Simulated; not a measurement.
Consider the cleavage of the Zn–Al bond: `[F][Al]([F])[Zn][O][SiH3]` + NH₃ → `[NH2][Zn][O][SiH3]` + `[F][AlH][F]`.

Calculated with an electronic-structure code (gas phase, PBE0-D4/def2-TZVP geometries, no zero-point term in ΔE). CCSD(T)/CBS adds triple-zeta CCSD(T) − MP2 to the extrapolated MP2 energy (def2 sets, frozen cores). This one scheme is used for every species. DFT in def2-TZVPP. Scalar relativity is left out up to krypton. One conformer a species, not always the lowest.

`[F][Al]([F])[Zn][O][SiH3]`:

```xyz
9

F    -2.873   -2.672    1.942
Al   -1.490   -2.691    1.053
F    -0.934   -4.158    0.562
Zn   -0.327   -0.648    0.482
O     0.536    0.854    0.123
Si    1.126    2.036   -0.812
H     2.174    1.521   -1.740
H     0.053    2.658   -1.642
H     1.734    3.100    0.033
```

NH₃:

```xyz
4

N    -0.034   -0.246    0.133
H     0.061    0.524    0.784
H     0.793   -0.246   -0.450
H    -0.821   -0.032   -0.467
```

`[NH2][Zn][O][SiH3]`:

Cartesian coordinates in Å:
```
N -2.051 2.029 -0.140
Zn -0.827 0.710 -0.312
O 0.302 -0.594 -0.673
Si 1.469 -1.510 -0.021
H -2.780 1.859 0.541
H -1.676 2.951 0.037
H 2.505 -0.682 0.665
H 0.920 -2.460 0.991
H 2.138 -2.302 -1.088
```

`[F][AlH][F]`:

Cartesian coordinates in Å:
```
F 0.080 1.128 1.163
Al -0.002 0.009 -0.031
F 0.005 -1.573 0.396
H -0.084 0.436 -1.528
```

CCSD(T)/CBS gives +43.0 kJ/mol.

Problem. Another level gave +48.2 kJ/mol. Which?
A. RPA@PBE/def2-TZVPP
B. B2PLYP/def2-TZVPP
C. PBE0/def2-TZVPP
D. ωB97M-V/def2-TZVPP

Solution. D. ωB97M-V 48.2, B2PLYP 43.1, PBE0 54.6, RPA@PBE/def2-TZVPP 35.3 kJ/mol.

Largest T1 diagnostic among the species: 0.015.

In def2-TZVPP, CCSD(T) changes the Hartree–Fock value by −8.6 kJ/mol (the triples alone add −0.9 kJ/mol) and MP2 by −17.6 kJ/mol. At CCSD(T), def2-SVP lies +5.8 kJ/mol from the extrapolated value and def2-TZVPP −2.8 kJ/mol.

Wall-clock times of runs on species here (4 to 9 atoms): CCSD(T)/def2-SVP single point (2 runs), 0.51 to 0.97 s each on 2 threads; B97M-V/def2-TZVPP single point (4 runs), 1.2 to 9 s each on 2 to 4 threads, plus one NVIDIA H100 GPU for one of the runs; CCSD(T)/def2-TZVPP single point (2 runs), 1.6 to 8.1 s each on 2 threads; PBE0-D4/def2-TZVP vibrational analysis (4 runs), 7.5 s to 1.9 min each on 2 to 4 threads, plus one NVIDIA H100 GPU for one of the runs. They ran on AMD EPYC 7R13 or Arm Neoverse V1 (where recorded). Some hosts and some GPUs were shared with other jobs. The program was a development build.
